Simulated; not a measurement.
Xe18+, 36 electrons, occupied as [Kr] (the NIST ground configuration).

All-electron calculation, Dirac Kohn-Sham, BLYP, spin-unpolarised, spherical densities, finite nucleus; Fermi nuclear charge, rms radius 4.7859 fm. Program: a radial shooting solver on a logarithmic mesh with Libxc functionals.

Energy parts (hartree):
part                        energy
total                  -7323.90972
kinetic                 7789.80033
electron-nucleus      -17180.51214
Hartree                 2238.08228
exchange-correlation    -171.28020

Orbitals (lengths in bohr, moments of r in powers of bohr; <r^-3> diverges for s and p1/2; r(max) is where P^2 peaks):
orbital  occ.  eigenvalue (hartree)   r(max)  <r^-3>
1s1/2       2             -1279.697  0.01715       -
2s1/2       2             -213.7878  0.09708       -
2p1/2       2             -201.9654  0.07436       -
2p3/2       4             -190.0205  0.07924    5577
3s1/2       2             -56.78929   0.2781       -
3p1/2       2             -51.89422   0.2643       -
3p3/2       4             -49.58493   0.2750    1103
3d3/2       4             -41.03483   0.2222   178.7
3d5/2       6             -40.54120   0.2252   164.8
4s1/2       2             -22.10118   0.6344       -
4p1/2       2             -20.24371   0.6419       -
4p3/2       4             -19.65969   0.6613   282.3

The highest occupied level is 4p3/2 at -534.97 eV. For comparison, the ionisation energy in NIST's Atomic Spectra Database is 549 eV (theoretical). In exact Kohn-Sham theory the highest level is minus the ionisation energy, but local and semilocal functionals leave it too shallow, through self-interaction and a potential that decays too fast; potentials with the right tail come closer. Summed over all electrons, <r^2> = 6.034 bohr^2, which gives a Langevin (diamagnetic) susceptibility term of -4.78 x 10^-6 cm^3/mol. The density falls to 0.001 e/bohr^3 at r = 1.64 bohr.

The calculation behind this took 0.1 s of wall time on one thread (processor not recorded).
